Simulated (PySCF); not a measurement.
Ionisation of p-fluoranil

Molecule: p-fluoranil, `O=C1C(F)=C(F)C(=O)C(F)=C1F` (C6F4O2). Non-hydrogen atoms are numbered in `[O:1]=[C:2]1[C:3]([F:4])=[C:5]([F:6])[C:7](=[O:8])[C:9]([F:10])=[C:11]1[F:12]`. These are map numbers, not IUPAC locants.

Level of theory: ωB97X-D3(BJ)/ma-def2-SVP single points in PySCF, grid level 2; every species was optimised with PBE0-D3(BJ)/def2-SVP. The prefix ma- adds one diffuse s and one diffuse p function on all atoms but H. Zero-point and thermal terms (298.15 K, 1 bar) come from unscaled PBE0-D3(BJ)/def2-SVP harmonic frequencies, with soft modes damped to free rotors in the entropy.

Frontier levels of the parent: HOMO -11.18 eV, LUMO -2.55 eV.

Oxidation to the radical cation:
```
Vertical ionisation energy (electronic)              : 11.11 eV
Adiabatic ionisation energy (with zero-point energy) : 10.85 eV
Adiabatic, electronic part                           : 10.86 eV
Vertical gap at the product's structure              : 10.53 eV
Inner reorganisation energy (four-point)             : 578 meV
Relaxation of product / of parent                    : 244 / 334 meV
⟨S²⟩ of the product                                  : 0.764
Largest spin populations                             : C11 0.21, C5 0.21, C9 0.21, C3 0.21
Largest changes of atomic charge                     : C11 0.11, C9 0.11, C3 0.11, C5 0.11
Distances that move most (Å)                         : C9–C11 1.345 → 1.391; C3–C5 1.345 → 1.391; C9–F10 1.310 → 1.274; C3–F4 1.310 → 1.274
Potential in acetonitrile                            : 8.33 V absolute (solvation -33 → -274 kJ/mol)
```

Solvents are IEF-PCM continua (electrostatics only, gas-phase structures); absolute potentials refer to an electron at rest in vacuum.

Measured values (NIST Chemistry WebBook, evaluated or the median of agreeing entries): vertical ionisation energy 10.96 eV (computed 11.11, difference 0.15); adiabatic ionisation energy 10.70 eV (computed 10.85, difference 0.15).

Note: ma-def2-SVP is a small basis, whose errors can reach tens of kJ/mol.

Hardware: 1 thread of Arm Neoverse V2, shared with other jobs. Command: `OMP_NUM_THREADS=1 python redox_run.py task.json out`. Structures, frequencies and single points: 58 min.
